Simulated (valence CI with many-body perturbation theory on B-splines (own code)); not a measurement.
## Level structure of Th58+

Level of theory: valence CI with perturbative core correlation (CI+MBPT): four valence electrons over a frozen Dirac-Fock core [Ar] 3d10, a basis of 11 s, 11 p, 10 d, 8 f, 5 g, 2 h functions for each j, with the one-electron correlation potential Σ1, the two-electron term Σ2, the three-electron term Σ3, Breit, model QED; selected CI, second order for the rest, scaled by the run's own slope (own B-spline code, finite nucleus).

The last digits are not significant, and no measured levels were compared; by estimate large intervals hold to a few tenths of a per cent, small ones and those within an open d or f shell to about a per cent. Among the levels kept, up to 430 cm⁻¹ of a level comes from second order outside the variational space, and about a tenth of that is noise between levels of different J, which matters for small intervals.

Levels 136 to 180 of 182, with energies above the lowest level, (4s^2 4p1/2^2) J=0. "Leading %" is the weight of the configuration and term that name the level; weights of strongly mixed levels are sums over their largest components and can fall short. In the jj column 3d3/2^4 stands for four electrons in 3d with j = 3/2. Lifetimes count E1, E2, E3, M1 and M2 decay at the calculated energies, and are blank where another channel may lead or the interval is too uncertain; long ones can be off by a factor of two.

```
No.  Configuration  Term  J  E (eV)  Leading %  Lifetime                   Leading jj      g
136      4s 4p2 4f   3D°  2  1201.7         23    302 fs  4s 4p1/2 4p3/2 4f5/2 (50 %)  1.092
137      4s 4p2 4d    3P  0  1204.3         85    123 fs      4s 4p3/2^2 4d3/2 (86 %)       
138      4s 4p2 4f   3P°  1  1204.8         15    192 fs  4s 4p1/2 4d3/2 4d5/2 (67 %)  1.159
139      4s 4p2 4f   3G°  3  1205.4         53    364 fs  4s 4p1/2 4p3/2 4f5/2 (72 %)  0.987
140      4s 4p 4d2   5D°  4  1205.5         20    406 fs  4s 4p1/2 4p3/2 4f5/2 (42 %)  1.195
141      4s 4p2 4d    3D  2  1206.5         50    153 fs      4s 4p3/2^2 4d3/2 (94 %)  1.134
142      4s 4p2 4f   3D°  2  1207.1         19    679 fs  4s 4p1/2 4p3/2 4f7/2 (68 %)  1.024
143      4s 4p2 4f   3F°  4  1208.4         25    793 fs  4s 4p1/2 4p3/2 4f7/2 (66 %)  1.121
144      4s 4p2 4f   3H°  6  1208.5         61   2.54 ps  4s 4p1/2 4p3/2 4f7/2 (98 %)  1.222
145      4s 4p2 4d    3F  3  1209.6         34    109 fs      4s 4p3/2^2 4d3/2 (95 %)  1.002
146      4s 4p2 4d    3D  1  1211.0         61    110 fs      4s 4p3/2^2 4d3/2 (95 %)  0.866
147      4s 4p2 4f   3F°  2  1211.8         62    297 fs  4s 4p1/2 4p3/2 4f5/2 (88 %)  0.779
148      4s 4p2 4f   3G°  5  1212.0         46   1.78 ps  4s 4p1/2 4p3/2 4f7/2 (63 %)  1.179
149      4s 4p2 4d    3F  2  1213.0         30   92.8 fs      4s 4p3/2^2 4d3/2 (93 %)  1.022
150      4s 4p2 4f   3F°  2  1214.2         33    340 fs  4s 4p1/2 4p3/2 4f5/2 (54 %)  0.961
151      4s 4p2 4f   3F°  4  1214.7         26    537 fs  4s 4p1/2 4p3/2 4f5/2 (45 %)  1.068
152      4s 4p2 4f   1F°  3  1215.4         45   1.21 ps  4s 4p1/2 4p3/2 4f7/2 (80 %)  1.060
153      4s 4p2 4f   3D°  1  1217.8         57    339 fs  4s 4p1/2 4p3/2 4f5/2 (82 %)  0.805
154      4s 4p2 4d    5F  5  1220.8         60   1.11 ps      4s 4p3/2^2 4d5/2 (99 %)  1.314
155      4s 4p2 4f   1D°  2  1221.4         46   1.09 ps  4s 4p1/2 4p3/2 4f7/2 (81 %)  0.973
156      4s 4p2 4f   3D°  3  1221.4         44    286 fs  4s 4p1/2 4p3/2 4f7/2 (46 %)  1.123
157      4s 4p2 4d    3F  4  1223.5         53    762 fs      4s 4p3/2^2 4d5/2 (97 %)  1.309
158      4s 4p2 4f   1P°  1  1224.2         46   1.26 ps  4s 4p1/2 4p3/2 4f7/2 (78 %)  0.904
159      4s 4p2 4f   1G°  4  1225.8         34    466 fs  4s 4p1/2 4p3/2 4f7/2 (75 %)  1.071
160      4s 4p2 4f   1H°  5  1226.7         34    464 fs  4s 4p1/2 4p3/2 4f7/2 (91 %)  1.086
161      4s 4p2 4f   3G°  3  1227.9         18    305 fs  4s 4p1/2 4p3/2 4f7/2 (38 %)  1.064
162      4s 4p2 4f   3F°  4  1227.9         37    323 fs  4s 4p1/2 4p3/2 4f7/2 (89 %)  1.164
163      4s 4p2 4f   3P°  2  1228.9         28    437 fs  4s 4p1/2 4p3/2 4f7/2 (70 %)  1.269
164      4s 4p2 4f   3F°  3  1232.4         24    326 fs  4s 4p1/2 4p3/2 4f7/2 (78 %)  1.135
165      4s 4p 4d2   3F°  4  1237.6         17    449 fs      4s 4p1/2 4d5/2^2 (68 %)  1.235
166      4s 4p2 4d    3P  0  1239.4         61    454 fs      4s 4p3/2^2 4d5/2 (84 %)       
167      4s 4p 4d2   3D°  2  1240.9         15    556 fs      4s 4p1/2 4d5/2^2 (72 %)  1.266
168      4s 4p2 4d    3P  1  1241.8         40    375 fs      4s 4p3/2^2 4d5/2 (97 %)  1.500
169      4s 4p2 4d    3D  3  1242.8         47    495 fs      4s 4p3/2^2 4d5/2 (96 %)  1.231
170      4s 4p 4d2   5G°  5  1243.8         17    626 fs      4s 4p1/2 4d5/2^2 (75 %)  1.178
171      4s 4p 4d2   3F°  3  1248.9         22    546 fs      4s 4p1/2 4d5/2^2 (77 %)  1.181
172      4s 4p 4d2   3P°  0  1250.7         75    687 fs      4s 4p1/2 4d5/2^2 (96 %)       
173      4s 4p2 4d    3D  3  1251.0         72    272 fs      4s 4p3/2^2 4d5/2 (98 %)  1.274
174      4s 4p 4d2   3F°  2  1254.2         23    597 fs      4s 4p1/2 4d5/2^2 (87 %)  1.065
175      4s 4p2 4d    3F  4  1254.6         62    192 fs      4s 4p3/2^2 4d5/2 (98 %)  1.178
176      4s 4p 4d2   3G°  4  1255.2         20    505 fs      4s 4p1/2 4d5/2^2 (78 %)  1.053
177      4s 4p2 4d    3D  2  1255.6         34    415 fs      4s 4p3/2^2 4d5/2 (94 %)  1.244
178      4s 4p 4d2   3P°  1  1256.2         28    533 fs      4s 4p1/2 4d5/2^2 (88 %)  1.168
179      4s 4p 4d2   3D°  3  1258.3         25    409 fs      4s 4p1/2 4d5/2^2 (74 %)  1.117
180        4p2 4d2    3F  2  1260.3         40   3.47 ps       4p1/2^2 4d3/2^2 (98 %)  0.761
```

Where two levels of one J and parity lie close, their mixing, g and order are uncertain.

Cost: a run of the calculation behind this took 2.7 min on one thread of Arm Neoverse V2. The host was shared with other jobs.
